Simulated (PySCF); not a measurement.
# How methods differ on the ionisation energy of No⁷⁹⁺

No⁷⁹⁺ [Ar] 3d5 (6S) → No⁸⁰⁺ [Ar] 3d4 (5D), as a difference of total energies. All numbers are calculated (PySCF 2.14, scalar relativity by spin-free X2C-1e, in an uncontracted even-tempered set (16 s from 28 bohr⁻², ratio 2.5; 13 p from 37 bohr⁻², ratio 2.5; 7 d from 37 bohr⁻², ratio 2.5; 4 f from 140 bohr⁻², ratio 2.7; 3 g from 200 bohr⁻², ratio 2.7)). Correlated levels: outer shells: [Ne] frozen; virtual orbitals above 40 to 60 times the deepest correlated orbital energy dropped. The calculations carry no spin-orbit coupling.

```tsv
method	ionisation energy (eV)
UHF	10839.7
LDA	10831.6
PBE	10831.3
PBE0	10833.9
r2SCAN	10835.3
PBEsol	10831.1
TPSS	10829.6
MP2 (outer shells)	10840.0
SCS-MP2 (outer shells)	10839.4
```

Spin-orbit coupling is strong in these open shells (close to jj coupling). The scalar numbers leave it out and a first-order estimate fails, so it can dominate the gap to the real levels.

Breit and QED terms and the two-electron picture change are absent.

For comparison: 10660 ± 140 eV (theoretical estimate listed by NIST; NIST Atomic Spectra Database, ionization energies).
